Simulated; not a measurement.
Reaction (substitution at a C–C bond): `Cc1ccc(C)[nH]1` + `CC[NH][AlH2]` → `CC[N](C)[AlH2]` + `Cc1ccc[nH]1`

Computed with an electronic-structure code on PBE0-D4/def2-TZVP structures; ΔE is electronic, products minus reactants. CBS: MP2 limit from def2 TZ/QZ plus the TZ coupled-cluster correction, frozen cores. Functionals use def2-TZVPP. B3LYP here is the variant with VWN-RPA as its local correlation; programs differ in this. HSE06 is defined as in plane-wave codes. One conformer a species, not always the lowest.

```
             level  ΔE (kJ/mol)  difference from CCSD(T)/CBS
       LDA (SPW92)         39.8                         -6.7
            PBE-D4         45.1                         -1.4
         revPBE-D4         44.4                         -2.1
           BLYP-D4         45.0                         -1.5
         r2SCAN-D4         46.9                          0.4
            B97M-V         48.1                          1.6
           PBE0-D4         47.2                          0.7
        r2SCANh-D4         47.4                          0.9
          HSE06-D4         47.3                          0.8
          BHLYP-D4         48.0                          1.5
           ωB97X-V         46.0                         -0.5
           ωB97M-V         46.2                         -0.3
            B2PLYP         48.7                          2.2
          PBE-QIDH         48.3                          1.8
               PBE         47.0                          0.5
            revPBE         50.9                          4.4
              BLYP         49.6                          3.1
            r2SCAN         47.1                          0.6
              PBE0         48.7                          2.2
             B3LYP         50.1                          3.6
           r2SCANh         47.7                          1.2
           r2SCAN0         48.5                          2.0
             HSE06         48.7                          2.2
             BHLYP         50.8                          4.3
         CAM-B3LYP         49.0                          2.5
RPA@PBE/def2-TZVPP         43.1                         -3.4
       HF/def2-SVP         52.2                          5.7
     CCSD/def2-SVP         46.3                         -0.2
  CCSD(T)/def2-SVP         45.2                         -1.3
     HF/def2-TZVPP         54.9                          8.4
    MP2/def2-TZVPP         47.6                          1.1
SCS-MP2/def2-TZVPP         47.5                          1.0
   CCSD/def2-TZVPP         47.2                          0.7
CCSD(T)/def2-TZVPP         45.6                         -0.9
     HF/def2-QZVPP         54.7                          8.2
    MP2/def2-QZVPP         48.0                          1.5
SCS-MP2/def2-QZVPP         48.1                          1.6
      HF/CBS(def2)         54.6                          8.1
     MP2/CBS(def2)         48.5                          2.0
    CCSD/CBS(def2)         48.2                          1.7
       CCSD(T)/CBS         46.5                            0
```

Largest T1 diagnostic among the species: 0.012.

Leaving LDA and LC-ωPBE aside and taking each functional with its dispersion term where it has one, the values spread over 4.2 kJ/mol, from revPBE-D4 to B2PLYP. LDA lies −7.2 kJ/mol from PBE without D4. In def2-TZVPP, CCSD(T) changes the Hartree–Fock value by −9.3 kJ/mol (the triples alone add −1.6 kJ/mol) and MP2 changes it by −7.3 kJ/mol.

CCSD(T)/CBS has its own doubt, a few kJ/mol and more with outer-core shells, so smaller differences from it don't rank the levels.

Wall times of runs on species here (12 to 16 atoms): BLYP-D4/def2-TZVPP single point (4 runs), 1.8 to 3.1 s each on 2 to 4 threads, plus one NVIDIA H100 GPU for one of the runs; LC-wPBE/def2-TZVPP single point (3 runs), 2.2 to 4.3 s each on 2 to 4 threads, plus one NVIDIA H100 GPU for one of the runs; BHLYP-D4/def2-TZVPP single point (4 runs), 2.3 to 5.5 s each on 2 to 4 threads, plus one NVIDIA H100 GPU for one of the runs; wB97X-V/def2-TZVPP single point (4 runs), 4.3 to 14 s each on 2 to 4 threads, plus one NVIDIA H100 GPU for one of the runs; PBE0-D4/def2-TZVP relaxation (4 runs), 13 to 39 s each on 2 to 4 threads, plus one NVIDIA H100 GPU for one of the runs; CCSD(T)/def2-TZVPP single point (4 runs), 14 s to 10 min each on 2 to 4 threads, plus one NVIDIA H100 GPU for one of the runs. They ran on various AMD EPYC, Arm Neoverse and Intel Xeon processors (where recorded). Some hosts and some GPUs were shared, so the times are rough. The program was a development build.
